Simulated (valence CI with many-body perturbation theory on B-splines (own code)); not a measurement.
Values are calculated unless marked as measured or tabulated.
## Lv LXXXV: what each term of the Hamiltonian does

Level of theory: valence CI with perturbative core correlation (CI+MBPT): four valence electrons over a frozen Dirac-Fock core [Ar] 3d10, a basis of 11 s, 11 p, 9 d, 7 f, 5 g, 2 h, 1 i functions for each j, with the one-electron correlation potential Σ1, the two-electron term Σ2, the three-electron term Σ3, Breit, model QED; selected CI, second order for the rest (own B-spline code, finite nucleus).

No measured spectrum was set against this ion. As an estimate, large intervals hold to a few tenths of a per cent, small ones and those within an open d or f shell to about a per cent. The start configuration was taken from a lighter ion of the sequence.

Each rung adds one term. CI alone is the Dirac-Coulomb CI over the frozen core; QED comes last and gives the full result, which names the levels. Energies are above (4s^2 4p1/2^2) J=0 on the same rung, in Ry.

Levels are named by their leading jj configuration (3d3/2^4 stands for four electrons in 3d with j = 3/2), which in mixed levels can hold well under half, so a name can repeat and another be missing.

```csv
Level,CI alone
(4s^2 4p1/2 4p3/2) J=1,87.28
(4s^2 4p1/2 4p3/2) J=2,87.81
(4s 4p1/2^2 4p3/2) J=2,103.38
(4s 4p1/2^2 4p3/2) J=1,105.28
(4s^2 4p1/2 4d3/2) J=2,110.38
(4s^2 4p1/2 4d3/2) J=1,113.18
(4s^2 4p1/2 4d5/2) J=2,126.89
(4s 4p1/2^2 4d3/2) J=1,126.62
(4s^2 4p1/2 4d5/2) J=3,127.11
(4s 4p1/2^2 4d3/2) J=2,127.24
(4s 4p1/2^2 4d5/2) J=3,142.82
(4s 4p1/2^2 4d5/2) J=2,143.92
(4s^2 4p1/2 4f5/2) J=3,150.80
(4s^2 4p1/2 4f5/2) J=2,151.77
(4s^2 4p1/2 4f7/2) J=3,156.32
(4s^2 4p1/2 4f7/2) J=4,156.43
```

**Question.** What do these energies become with core correlation, Breit and QED?

**Answer.** (4s^2 4p1/2 4p3/2) J=1 86.46 (-0.824); (4s^2 4p1/2 4p3/2) J=2 86.96 (-0.850); (4s 4p1/2^2 4p3/2) J=2 102.59 (-0.793); (4s 4p1/2^2 4p3/2) J=1 104.43 (-0.847); (4s^2 4p1/2 4d3/2) J=2 109.30 (-1.088); (4s^2 4p1/2 4d3/2) J=1 111.99 (-1.181); (4s^2 4p1/2 4d5/2) J=2 125.60 (-1.287); (4s 4p1/2^2 4d3/2) J=1 125.61 (-1.014); (4s^2 4p1/2 4d5/2) J=3 125.80 (-1.308); (4s 4p1/2^2 4d3/2) J=2 126.20 (-1.041); (4s 4p1/2^2 4d5/2) J=3 141.57 (-1.253); (4s 4p1/2^2 4d5/2) J=2 142.67 (-1.247); (4s^2 4p1/2 4f5/2) J=3 149.34 (-1.465); (4s^2 4p1/2 4f5/2) J=2 150.33 (-1.439); (4s^2 4p1/2 4f7/2) J=3 154.78 (-1.544); (4s^2 4p1/2 4f7/2) J=4 154.86 (-1.574).

**Question.** How does the ionisation energy move along the ladder, and which term matters most?

**Answer.** CI alone 8553.3, + Σ1 8556.3, + Σ2 8557.6, + Σ3 8557.4, + Breit 8536.1, + QED 8533.9 eV. The largest step is Breit, -21.2 eV.

The run behind this took 10 min (wall time) on one thread of AMD EPYC 7571. The host was shared with other jobs, which can slow a run.
